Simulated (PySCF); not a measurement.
**Substituent effects on chemical shifts**

Parent skeleton `[CH:1]#[C:2][CH2:3][CH2:4][SiH:5]([CH3:6])[CH3:7]`; one hydrogen on atom 1 is replaced by X. Hydrogens on one atom are averaged.

Calculated, not measured (PySCF 2.14.0 with density-fitted response routines): GFN2-xTB geometry, PBE0/pcSseg-1 with gauge-including orbitals. One computed conformer, isolated molecule, fast rotation and ring inversion assumed for equivalent nuclei, relativity neglected.

References, each an isolated molecule treated in the same way: 13C, 29Si, 1H against TMS.

Parent (X = H): C1 74.1, C2 91.4, C3 16.6, C4 19.7, Si5 -15.8, C6/C7 -4.0, H(C3) 2.16, H(C4) 0.96, H(Si5) 4.28 ppm. Effects are Δδ = δ(X) − δ(H), positive for deshielding.

Question: Give Δδ (ppm) for X = CN, CH2SiH3, propynyl, CH2Cl, CH3, COCH3.

Answer: 
```
       X                 SMILES     C1     C2    C3    C4   Si5  C6/C7  H(C3)  H(C4)  H(Si5)
      CN      C[SiH](C)CCC#CC#N  -10.9   +1.4  +0.2  -1.4  +1.8   -0.2  +0.13  +0.02   +0.03
 CH2SiH3  C[SiH](C)CCC#CC[SiH3]  +10.6   -2.6  +1.4  -1.9  +3.7   +3.5  +0.37  -0.18   +0.08
propynyl     CC#CC#CCC[SiH](C)C   -0.7   -7.4  +1.0  -0.3  +0.2   +0.0  +0.11  -0.01   +0.01
   CH2Cl      C[SiH](C)CCC#CCCl   +7.7   +9.0  +0.6  +0.0  -0.3   +0.0  +0.07  -0.01   +0.04
     CH3        CC#CCC[SiH](C)C   +7.5   -3.1  +0.6  +0.5  -0.4   +0.1  -0.02  -0.05   -0.01
   COCH3   CC(=O)C#CCC[SiH](C)C  +11.3  +11.5  +0.5  -1.2  +1.2   -0.1  +0.14  +0.01   +0.04
```

Question: Which position responds most, and to which substituents?

Answer: C1: from -10.9 ppm with CN to +11.3 ppm with COCH3.

Timing: 7 timed runs behind this (PBE0/pcSseg-1 NMR shielding; inputs of 19 to 25 atoms) took 66 s to 2.2 min of wall time each (median 92 s), on one thread of Arm Neoverse N1 or Arm Neoverse V2. The hosts were shared with other jobs.
